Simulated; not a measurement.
C10H14F6N2NiO4⁻, that is cis-Ni(NH3)2(tfac)2 with one electron more. Total charge -1; doublet. Geometry PBE-D4/def2-SVP, that of the neutral triplet; atoms count from 1.

```
atom   x (Å)   y (Å)   z (Å)
 Ni1  -0.272  -0.403  -1.137
  N2  -2.106  -0.474  -2.145
  H3  -2.156   0.310  -2.810
  H4  -2.805  -0.290  -1.413
  H5  -2.388  -1.336  -2.629
  N6   0.942  -1.299  -2.598
  H7   0.817  -1.124  -3.603
  H8   0.870  -2.313  -2.432
  H9   1.906  -1.029  -2.357
 O10  -1.282   0.368   0.462
 C11  -1.295  -0.214   1.592
 C12  -1.579   0.659   2.796
 C13  -1.029  -1.599   1.809
 C14  -0.679  -2.505   0.799
 C15  -0.477  -3.985   1.178
 F16  -1.368  -4.762   0.515
 F17  -0.630  -4.232   2.499
 F18   0.761  -4.397   0.825
 O19  -0.502  -2.291  -0.444
 H20  -2.230   1.505   2.505
 H21  -0.611   1.081   3.141
 H22  -2.027   0.099   3.639
 H23  -1.099  -1.982   2.834
 O24  -0.089   1.465  -1.912
 C25   0.535   2.402  -1.320
 C26   0.250   3.810  -1.806
 C27   1.439   2.231  -0.232
 C28   1.784   0.988   0.323
 C29   2.686   0.980   1.574
 F30   1.948   0.627   2.661
 F31   3.248   2.183   1.845
 F32   3.682   0.081   1.451
 O33   1.422  -0.176  -0.031
 H34  -0.709   4.155  -1.362
 H35   0.118   3.807  -2.905
 H36   1.039   4.531  -1.522
 H37   1.888   3.128   0.211
```

Single mean-field runs in def2-TZVP are fitted with def2-universal-jkfit. The charge -1 doublet is spin-contaminated (final ⟨S²⟩ up to 1.73, 0.75 for a pure state). The highest occupied level of the charge -1 doublet lies above zero (up to 1.24 eV). Energy differences disagree on whether the electron is bound (positive means bound): 0.14 eV (vertical, against the charge 0 triplet, at PBE0-D4/def2-TZVP), but -0.36 eV at LC-ωPBE (ω = 0.30 bohr⁻¹)/def2-SVP.

Question: Estimate the Mulliken populations of the heavy atoms from the PBE0/def2-TZVP orbitals of the program.

Answer: 
| atom | charge (e) | spin (α − β) | d electrons |
| --- | --- | --- | --- |
| Ni1 | 0.61 | 1.67 | 8.37 |
| N2 | -0.61 | 0.05 | – |
| N6 | -0.62 | 0.05 | – |
| O10 | -0.47 | 0.00 | – |
| C11 | 0.34 | -0.18 | – |
| C12 | -0.39 | 0.02 | – |
| C13 | -0.40 | 0.10 | – |
| C14 | 0.23 | -0.20 | – |
| C15 | 0.41 | -0.01 | – |
| F16 | -0.19 | 0.00 | – |
| F17 | -0.19 | 0.00 | – |
| F18 | -0.18 | 0.00 | – |
| O19 | -0.50 | -0.01 | – |
| O24 | -0.50 | -0.02 | – |
| C25 | 0.34 | -0.25 | – |
| C26 | -0.41 | 0.03 | – |
| C27 | -0.40 | 0.13 | – |
| C28 | 0.18 | -0.25 | – |
| C29 | 0.43 | -0.01 | – |
| F30 | -0.18 | 0.00 | – |
| F31 | -0.19 | 0.00 | – |
| F32 | -0.18 | 0.00 | – |
| O33 | -0.48 | -0.03 | – |
Mulliken values depend strongly on the basis.

Question: Where does the spin sit?

Answer: Summed by element: Ni 1.67, N 0.10, H -0.07, O -0.07, C -0.62, F -0.01, of 1 unpaired in all. Largest on single atoms: Ni1 1.67, C25 -0.25, C28 -0.25.

Question: And the Mayer bond orders between heavy atoms (over 0.3)?

Answer: Ni1–N2 0.35 (2.09 Å); Ni1–N6 0.35 (2.10 Å); Ni1–O10 0.36 (2.04 Å); Ni1–O19 0.37 (2.02 Å); Ni1–O24 0.40 (2.03 Å); Ni1–O33 0.37 (2.04 Å); O10–C11 1.50 (1.27 Å); C11–C12 0.98 (1.51 Å); C11–C13 1.25 (1.43 Å); C13–C14 1.38 (1.40 Å); C14–C15 1.07 (1.54 Å); C14–O19 1.38 (1.27 Å); C15–F16 1.12 (1.36 Å); C15–F17 1.12 (1.35 Å); C15–F18 1.15 (1.35 Å); O24–C25 1.44 (1.27 Å); C25–C26 0.98 (1.52 Å); C25–C27 1.30 (1.42 Å); C27–C28 1.33 (1.40 Å); C28–C29 1.07 (1.54 Å); C28–O33 1.41 (1.27 Å); C29–F30 1.13 (1.36 Å); C29–F31 1.10 (1.35 Å); C29–F32 1.14 (1.35 Å).
